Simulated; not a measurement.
Input file for C2H5IOSi (`C=C[SiH](O)I`):

```yaml
crystal:
  periodic: [false, false, false]
  atoms:
    - {symbol: C, position_ang: [0.536632, 1.225976, -1.040587]}
    - {symbol: C, position_ang: [0.062716, 0.975645, 0.177113]}
    - {symbol: Si, position_ang: [-0.079682, -0.744102, 0.836862]}
    - {symbol: O, position_ang: [0.290729, -1.871403, -0.290828]}
    - {symbol: I, position_ang: [-2.394367, -1.037670, 1.608056]}
    - {symbol: H, position_ang: [0.621497, 2.236137, -1.430766]}
    - {symbol: H, position_ang: [0.864800, 0.426425, -1.698484]}
    - {symbol: H, position_ang: [-0.253180, 1.807171, 0.804141]}
    - {symbol: H, position_ang: [0.803211, -0.996964, 1.994078]}
    - {symbol: H, position_ang: [-0.369258, -2.072315, -0.956686]}
basis:
  gaussian: {orbitals: def2-SVP}
correlation: {method: ccsd_t}
```

```sh
$ dft run in.yaml --threads 4 --pin off --events-out ev --progress --plain
```

The program prints (abridged):

```
Functional definition: HF
1179 factors; integrals over basis functions are off by at most 1.6e-3 eV
mean field evaluation 1: about -20104.7929 eV, gradient 3.7e1 eV
mean field evaluation 2: about -20104.8470 eV, gradient 3.7e1 eV
mean field evaluation 4: about -20108.0095 eV, gradient 3.5e0 eV
mean field evaluation 8: about -20108.0509 eV, gradient 1.3e-4 eV
mean field -20108.05089494 eV, -738.9572406626 hartree, gradient 2.7e-6 eV, S^2 0.000000; 0 other end points of the search recorded, 0 dependent functions left out
12 core orbitals not correlated: weight in the atoms' cores, before any rotation towards them, 1.000 or more for the frozen orbitals, at most 0.000 for the correlated occupied ones
reference -20108.05089494 eV, -738.9572406626 hartree; 20, 20 occupied and 79, 79 virtual orbitals, 1179 factors
second order -18.01468632 eV of doubles, -0.00000000 eV of singles
cycle   1  -18.64808359 eV  change   -6.3e-1 eV  update   9.7e-2
cycle   2  -19.11377750 eV  change   -4.7e-1 eV  update   3.0e-2
cycle   3  -19.22160521 eV  change   -1.1e-1 eV  update   1.5e-2
cycle   4  -19.21969779 eV  change    1.9e-3 eV  update   3.8e-3
cycle   5  -19.21959109 eV  change    1.1e-4 eV  update   1.5e-3
cycle   6  -19.21999579 eV  change   -4.0e-4 eV  update   3.9e-4
cycle   7  -19.21991929 eV  change    7.7e-5 eV  update   1.4e-4
cycle   8  -19.21991410 eV  change    5.2e-6 eV  update   4.1e-5
perturbative correction -0.56487237 eV, -0.0207586767 hartree
Total energy: -20127.83568140 eV, -739.6843181546 hartree
```

Run time 11 s (4 threads of a server CPU on a shared host); peak host memory 0.61 GiB.

Correlation energy per correlated electron: -0.495 eV. T1 diagnostic: 0.0099.

Hardware for the timed runs behind this: 4 threads of Arm Neoverse V2. The machines were shared with other jobs. The program was a development build.
